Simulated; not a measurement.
```yaml
crystal:
  periodic: [false, false, false]
  atoms:
    - {symbol: C, position_ang: [-0.270947, -1.460772, 0.848343]}
    - {symbol: Al, position_ang: [0.719399, -0.188313, -0.204136]}
    - {symbol: F, position_ang: [2.261489, -0.482857, -0.696537]}
    - {symbol: N, position_ang: [0.036347, 1.359075, -0.699860]}
    - {symbol: C, position_ang: [-0.390382, 2.417026, -1.056855]}
    - {symbol: O, position_ang: [-0.813462, 3.446640, -1.401002]}
    - {symbol: H, position_ang: [-0.570658, -1.020888, 1.803931]}
    - {symbol: H, position_ang: [-1.191200, -1.753586, 0.334726]}
    - {symbol: H, position_ang: [0.307912, -2.362724, 1.054292]}
basis:
  gaussian: {orbitals: aug-pcseg-2}
hamiltonian: {xc: {name: B2PLYP}}
output: {forces: true}
```

```sh
$ dft run in.yaml --threads 4 --pin off --events-out ev --progress --plain --max-ram 10444MiB
```

Shortened log:

```
Functional definition: B2PLYP
2206 factors; integrals over basis functions are off by at most 7.6e-4 eV
mean field evaluation 1: about -14953.8253 eV, gradient 7.3e1 eV
mean field evaluation 2: about -14953.9091 eV, gradient 7.3e1 eV
mean field evaluation 4: about -14963.2512 eV, gradient 7.3e0 eV
mean field evaluation 8: about -14963.3611 eV, gradient 1.0e0 eV
mean field evaluation 16: about -14963.3630 eV, gradient 4.8e-4 eV
mean field -14963.36296182 eV, -549.8934463151 hartree, gradient 3.9e-6 eV, S^2 0.000000; 0 other end points of the search recorded, 0 dependent functions left out
10 core orbitals not correlated: weight in the atoms' cores, before any rotation towards them, 1.000 or more for the frozen orbitals, at most 0.000 for the correlated occupied ones
reference -14963.36318484 eV, -549.8934545111 hartree; 16, 16 occupied and 323, 323 virtual orbitals, 2206 factors
second order -34.89674132 eV of doubles, -0.00000000 eV of singles
Total energy: -14972.78530500 eV, -550.2397110403 hartree
Atom 0 at    -0.270947    -1.460772     0.848343 Å, force    -0.086445    -0.115939     0.095904 eV/Å
Atom 1 at     0.719399    -0.188313    -0.204136 Å, force    -0.034086    -0.019249     0.023026 eV/Å
Atom 2 at     2.261489    -0.482857    -0.696537 Å, force     0.115940    -0.027807    -0.033833 eV/Å
Atom 3 at     0.036347     1.359075    -0.699860 Å, force     0.136593    -0.346400     0.118231 eV/Å
Atom 4 at    -0.390382     2.417026    -1.056855 Å, force     0.079282    -0.184075     0.060073 eV/Å
Atom 5 at    -0.813462     3.446640    -1.401002 Å, force    -0.261479     0.638479    -0.213662 eV/Å
Atom 6 at    -0.570658    -1.020888     1.803931 Å, force     0.028545    -0.055170    -0.093621 eV/Å
Atom 7 at    -1.191200    -1.753586     0.334726 Å, force     0.094191     0.020103     0.059568 eV/Å
Atom 8 at     0.307912    -2.362724     1.054292 Å, force    -0.072541     0.090060    -0.015687 eV/Å
Dipole moment:    -0.177998    -0.436930     0.294465 e Å
```

Run time 25 s (4 threads of an INTEL XEON PLATINUM 8581C on a shared host); peak host memory 1.6 GiB.

Hardware used for the timed run behind this: 4 threads of Intel Xeon Platinum 8581C. The machine was shared, and the program was a development build.
